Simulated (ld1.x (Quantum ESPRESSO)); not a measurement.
## PBEsol RRKJ dataset for dysprosium, scalar-relativistic all-electron reference.

```json
{
 "Element": "dysprosium (Dy)",
 "Generator": "ld1.x (Quantum ESPRESSO) 7.5",
 "Type": "norm-conserving RRKJ (Kleinman–Bylander form)",
 "Functional": "PBEsol",
 "Relativity": "scalar-relativistic",
 "Frozen core": "[Kr] 4d10",
 "Valence charge": "20",
 "Reference configuration": "4f10 5s2 5p6 5d0 6s2 6p0",
 "Partial waves": "5s (bound): rc 1.80 bohr; 5p (bound): rc 1.80 bohr; 5d (bound, empty): rc 3.85 bohr; 4f (bound): rc 0.65 bohr",
 "Local potential": "all-electron potential smoothed inside 1.95 bohr (lloc = -2)",
 "Core correction": "Bessel-smoothed model core, default radius (core density twice the valence density)",
 "rho0": "0.001"
}
```

Occupied shells without a wave of their own: 6s. They enter only through the test configuration that unscreens the potential, and ld1.x also counts them in the model core charge.

(1) Is a potential produced?

Answers

(1) No. ld1.x (Quantum ESPRESSO) 7.5 stopped with "run_pseudo: Errors in PS-KS equation": the pseudo-atom solver did not find the valence states with the expected number of nodes, which is the usual sign of a ghost state. Before that it printed "Warning: n=2, l=0 expected 1 nodes, found 2".

The calculation behind this lasted 0.49 s of wall time on one thread (processor not recorded).
